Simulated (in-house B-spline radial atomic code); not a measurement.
# Ionising Rf VII (Rf6+) with different functionals

Computed with an all-electron radial atomic-structure program (B-spline basis): four-component Dirac-Coulomb Hamiltonian, Fermi nucleus of rms radius 5.95324 fm, spin-restricted, spherical fractional occupations for the functionals. The ionisation energy is the difference of two self-consistent energies, [Rn] 5f12 → [Rn] 5f11, without Breit or QED terms; ε is the level of the shell that loses the electron (mean over j). The electron is taken from both j subshells in proportion to 2j + 1, so the result is a j average, not the step between ground levels.

Hybrids are left out here: with spherical fractional occupations of an open shell their exact exchange keeps a self-interaction that integer-occupation calculations don't have.

| method | rung | ΔSCF (eV) | -ε(5f) (eV) |
| --- | --- | --- | --- |
| LDA VWN5 | LDA | 105.77 | 95.25 |
| relativistic LDA | LDA | ? | ? |
| LDA PW92 | LDA | 105.76 | 95.24 |
| LDA exchange-only | LDA | 103.73 | 93.23 |
| PBE | GGA | 105.51 | 94.98 |
| PBEsol | GGA | 105.54 | 95.01 |
| BLYP | GGA | 105.19 | 94.67 |
| RPBE | GGA | 105.47 | 94.93 |
| PW91 | GGA | 105.59 | 95.06 |
| BP86 | GGA | 105.59 | 95.06 |
| AM05 | GGA | 105.58 | 95.04 |
| OLYP | GGA | ? | ? |

Question: What does relativistic LDA give?

Answer: ΔSCF 106.03 eV, and -ε(5f) = 95.50 eV.

Question: What does OLYP give?

Answer: ΔSCF 106.21 eV, and -ε(5f) = 95.63 eV.

Question: How do they compare with the NIST value?

Answer: NIST lists 102 eV ± 2 (tabulated theory, ground level to ground level). Errors run from +1.73 to +4.21 eV. The correlated functionals all miss on the same side by more than they spread, so the cause is common to them (Breit-QED terms, spin polarisation, the choice among j levels, multiplet and fine-structure energies, or a listed next ion that isn't the cheapest removal here) and closeness doesn't rank the functionals.

Cost: 12 timed runs behind this took 2.1 to 2.3 s of wall time each (median 2.1 s), on one thread (processor not recorded).
